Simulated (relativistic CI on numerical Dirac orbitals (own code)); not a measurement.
Radial Dirac CI calculation of Te III.

Command:

```sh
python run_levels.py task.json out
```

Input:

```
atom Te  Z=52  charge=2  electrons=50
nucleus A=130  rms_radius_fm=4.7423
hamiltonian dirac-coulomb  breit=on  qed=off  c_scale=1
orbitals kli  potential=per-configuration
slater_scale 1
correlation none
mixing on
grid step=0.0125 r_max=67.1
scf mixing=0.4 start=thomas-fermi max_iterations=150 tolerance=2e-08 node_fill=0.05
configurations
  [Kr] 4d10 5s2 5p2
  [Kr] 4d10 5s 5p3
  [Kr] 4d10 5s2 5p 5d
end
```

Output:

```
SCF 1: [Kr] 4d10 5s2 5p2
 iter      energy (Ha)   residual   last orbital (Ha)
    1     -6787.400879   1.27e+00     -0.68445
    2     -6792.652509   1.25e-01     -0.89115
    3     -6792.706673   5.08e-02     -0.93296
    4     -6792.719805   1.37e-02     -0.96467
    5     -6792.719387   3.25e-03     -0.96017
    6     -6792.719407   1.63e-04     -0.95749
    7     -6792.719409   4.25e-05     -0.95762
    8     -6792.719415   1.10e-05     -0.95761
    9     -6792.719414   7.02e-07     -0.95761
   10     -6792.719414   3.37e-07     -0.95761
   11     -6792.719414   2.28e-09     -0.95761
SCF 2: [Kr] 4d10 5s 5p3
 iter      energy (Ha)   residual   last orbital (Ha)
    1     -6786.936129   1.29e+00     -0.68445
    2     -6792.263549   1.30e-01     -0.89551
    3     -6792.320969   5.05e-02     -0.93534
    4     -6792.334134   1.49e-02     -0.96194
    5     -6792.333830   4.34e-03     -0.95719
    6     -6792.333824   3.40e-04     -0.95358
    7     -6792.333833   1.15e-04     -0.95375
    8     -6792.333843   1.75e-05     -0.95380
    9     -6792.333842   3.26e-07     -0.95379
   10     -6792.333842   1.57e-07     -0.95379
   11     -6792.333842   9.65e-10     -0.95379
SCF 3: [Kr] 4d10 5s2 5p 5d
 iter      energy (Ha)   residual   last orbital (Ha)
    1     -6786.936648   1.28e+00     -0.41624
    2     -6792.180329   1.32e-01     -0.49924
    3     -6792.240674   5.06e-02     -0.50658
    4     -6792.254665   1.63e-02     -0.50540
    5     -6792.254306   3.44e-03     -0.50245
    6     -6792.254325   4.67e-04     -0.50031
    7     -6792.254347   8.44e-05     -0.50038
    8     -6792.254355   4.00e-05     -0.50039
    9     -6792.254352   4.16e-06     -0.50038
   10     -6792.254352   4.76e-07     -0.50038
   11     -6792.254352   9.42e-09     -0.50038
orbital energies (Ha): 4s -6.8890  4p1/2 -5.3019  4p3/2 -4.9503  4d3/2 -2.4183  4d5/2 -2.3651  5s -1.3439  5p1/2 -0.9950  5p3/2 -0.9576
configuration averages (Ha): Dirac-Coulomb, Breit, QED
  5s2 5p2                      -6792.719414    5.061847    0.000000
  5s 5p3                       -6792.333842    5.061860    0.000000
  5s2 5p 5d                    -6792.254352    5.061189    0.000000
levels: no., configuration, term, J, E (cm-1), weight
   1 5s2 5p2                3P   0                0.0  0.95
   2 5s2 5p2                3P   1             4374.0  1.00
   3 5s2 5p2                3P   2             8328.2  0.86
   4 5s2 5p2                1D   2            19478.1  0.86
   5 5s2 5p2                1S   0            35837.2  0.95
   6 5s 5p3                 5S*  2            50332.7  0.98
   7 5s 5p3                 3D*  1            76237.4  0.75
   8 5s 5p3                 3D*  2            76477.5  0.73
   9 5s 5p3                 3D*  3            78479.4  0.81
  10 5s 5p3                 3P*  2            90445.4  0.46
  11 5s 5p3                 3P*  0            90774.6  0.80
  12 5s 5p3                 3P*  1            91272.2  0.74
  13 5s2 5p 5d              1D*  2            96339.6  0.47
  14 5s2 5p 5d              3F*  2           102438.5  0.85
lowest total energy -6787.714670 Ha
end: converged
```

Against the reference input this run has: QED terms off, start potential thomas-fermi. The reference run ends at -6784.338934 Ha with Breit and QED terms.

With so few configurations and no correlation, terms lie too far apart (by 10 to 50 % or more near neutrality), their order can be wrong, and levels of other configurations are missing.
